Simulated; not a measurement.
Which is lower?

The two ends of one reaction step of C$_{3}$H$_{9}$Al, singlet (PBE0-D4/def2-TZVP).

A:

```
atom    x (Å)    y (Å)    z (Å)
 Al1  -0.2119   0.8422   1.8246
  C2   0.2297   1.0505  -0.0739
  C3  -0.3189  -0.0363  -0.9968
  C4   0.2553  -1.4063  -0.6773
  H5  -1.4108  -0.0784  -0.9151
  H6  -1.4592  -0.0453   2.2640
  H7   0.6299   1.5978   2.9440
  H8  -0.1478   2.0385  -0.3776
  H9   1.3197   1.1261  -0.1820
 H10  -0.1052   0.2055  -2.0447
 H11  -0.0010  -1.7143   0.3437
 H12  -0.1261  -2.1768  -1.3513
 H13   1.3464  -1.4029  -0.7576
```

B:

```xyz
13
angstrom
Al -1.0038 0.6067 1.3359
C 0.9315 0.9579 -0.1322
C 0.2000 0.1160 -0.8798
C 0.3080 -1.3667 -0.8556
H -2.2527 0.2472 0.4067
H -0.3528 -0.5749 2.1854
H -0.8580 2.1142 1.8332
H 0.8615 2.0311 -0.2595
H 1.6775 0.5861 0.5642
H -0.5021 0.5370 -1.5955
H 0.9859 -1.7122 -0.0749
H -0.6716 -1.8262 -0.7025
H 0.6768 -1.7160 -1.8255
```

Basis: def2-TZVPP; cores frozen in the correlated methods. B3LYP uses VWN-RPA correlation.

Problem. Which structure is lower at CCSD(T), and by how much? (Judge from chemistry; the value comes from the calculation.)

Solution. Computed: A, by 68.3 kJ/mol (electronic energy, against the other). By their contacts, A is C₃H₉Al ([CH3][CH2][CH2][AlH2]) and B is a complex of C₃H₆ (C=CC) + AlH₃.

All methods give the same order:

| method | E(B) − E(A) (kJ/mol) |
| --- | --- |
| SPW92 | 73.8 |
| PBE-D4 | 65.2 |
| BLYP-D4 | 54.5 |
| r2SCAN-D4 | 65.0 |
| B97M-V | 59.6 |
| PBE0-D4 | 73.5 |
| B3LYP-D4 | 62.6 |
| r2SCAN0-D4 | 72.1 |
| BHLYP-D4 | 69.1 |
| CAM-B3LYP-D4 | 70.1 |
| wB97X-V | 74.2 |
| wB97M-V | 68.3 |
| B2PLYP | 69.0 |
| PBE-QIDH | 79.8 |
| RPA on PBE | 69.0 |
| HF | 63.5 |
| MP2 | 76.3 |
| CCSD | 71.5 |
| CCSD(T) | 68.3 |

The T1 diagnostic stays at or below 0.011.

Labels in which every atom is bracketed show which atoms are joined, not bond orders.

For scale, one of the runs: CCSD(T)/def2-TZVPP, 261 basis functions (an equivalent command: `dft run in.yaml --threads 4`). Hardware: 4 CPU threads, shared host. Wall time 96 s; peak host memory 6.1 GiB.
